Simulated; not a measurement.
Ac+, configuration [Rn] 7s2. All-electron calculation, scalar-relativistic Kohn-Sham, Slater X-alpha with alpha = 0.7, spin-polarised, spherical densities, finite nucleus; Fermi nuclear charge, rms radius 5.6697 fm. Program: a radial shooting solver on a logarithmic mesh with Libxc functionals.

Unscreened Slater integrals over Kohn-Sham orbitals (eV). They are taken over the spin-up orbitals.

integral,value
"F0(7s,7s)",6.2055
"F0(7s,6p)",7.5355
"G1(7s,6p)",0.78942
"F0(7s,6s)",7.7247
"G0(7s,6s)",0.34115
"F0(7s,5d)",8.0495
"G2(7s,5d)",0.30868
"F0(6p,6p)",12.527
"F2(6p,6p)",6.8428
"F0(6p,6s)",13.673
"G1(6p,6s)",8.5512
"F0(6p,5d)",15.292
"F2(6p,5d)",5.1101
"G1(6p,5d)",1.5985
"G3(6p,5d)",1.4988
"F0(6s,6s)",15.365
"F0(6s,5d)",18.076
"G2(6s,5d)",3.2721
"F0(5d,5d)",25.505
"F2(5d,5d)",13.516
"F4(5d,5d)",9.1770

Time and hardware: the calculation behind this needed 0.28 s of wall time on one thread (processor not recorded).
